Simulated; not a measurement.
Species: the americium ion Am83+. Configuration: [He] 2s1.75 2p6 3s2 4f0.25 (fractional occupations, a model configuration).

Calculated with a radial shooting solver on a logarithmic mesh with Libxc functionals: scalar-relativistic Kohn-Sham, r2SCAN, spin-unpolarised, spherical densities, finite nucleus; meta-GGA in the generalised Kohn-Sham scheme; Fermi nuclear charge, rms radius 5.9048 fm.

Energy parts (Ry):
total: -40463.4185
kinetic: 51151.9828
electron-nucleus: -93762.3427
Hartree: 2544.7125
exchange-correlation: -397.7712

Orbitals (lengths in bohr, moments of r in powers of bohr):
orbital	occ.	eigenvalue (Ry)	<r^2>
1s	2	-9858.647	0.0002385
2s	1.75	-2346.868	0.003458
2p	6	-2037.154	0.003111
3s	2	-956.1028	0.01962
4f	0.25	-440.1878	0.04933

The highest occupied level is 4f at -5989.1 eV. The electron density at the nucleus is 8.593e+06 e/bohr^3 (large components only). Summed over all electrons, <r^2> = 0.07677 bohr^2, which gives a Langevin (diamagnetic) susceptibility term of -0.0608 x 10^-6 cm^3/mol. The density falls to 0.001 e/bohr^3 at r = 0.52 bohr.

Run on one thread of a shared host, so times are rough (Arm Neoverse N1): 0.07 s of CPU time, 0.07 s wall, 8 iterations on 2189 mesh points.
